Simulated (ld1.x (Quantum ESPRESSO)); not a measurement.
**Configuration tests for manganese (RRKJ)**

Mn (Z = 25), norm-conserving RRKJ (Kleinman–Bylander form), made with ld1.x (Quantum ESPRESSO) 7.5 (PBE, scalar-relativistic). Core [Ne], reference 3s2 3p6 3d5 4s2 4p0. Waves: 3s (bound): rc 1.45 bohr; 3p (bound): rc 1.25 bohr; 3d (bound): rc 0.85 bohr. Local part: all-electron potential smoothed inside 1.35 bohr (lloc = -1). Core correction: Bessel-smoothed model core inside 0.75 bohr.

Occupied shells without a wave of their own: 4s. They enter only through the test configuration that unscreens the potential, and ld1.x also counts them in the model core charge.

Energies are relative to the spin-unpolarised reference configuration 3s2 3p6 3d5 4s2 4p0; without spin polarisation the order of configurations can differ from experiment.

ld1.x takes every shell without a wave as core, so the model core holds the 4s electrons as well and exchange and correlation see them twice. This cancels in the reference configuration, but the file is broken for other ones, and its errors say nothing about a proper core correction.

```csv
valence configuration,charge,ΔE all-electron (eV),error AE − PS (meV)
3s2 3p6 3d5 4s1 4p0,+1,8.416,-106
3s2 3p6 3d5 4s0 4p0,+2,24.015,-545
3s2 3p6 3d4 4s0 4p0,+3,56.534,-805
3s2 3p6 3d5 4s1.5 4p0,+0.5,3.361,-17
3s2 3p6 3d6 4s1 4p0,0,-0.358,+1.3
3s2 3p6 3d4 4s2 4p1,0,7.801,-38
3s2 3p6 3d3 4s0 4p0,+4,107.296,-1012
```

Levels in the configuration 3s2 3p6 3d4 4s0 4p0:

| level | all-electron (eV) | pseudo (eV) |
| --- | --- | --- |
| 3s | -121.830 | -122.124 |
| 3p | -90.292 | -90.506 |
| 3d | -41.203 | -41.439 |

The calculation behind this took 1.5 s (wall time) on one thread (processor not recorded).
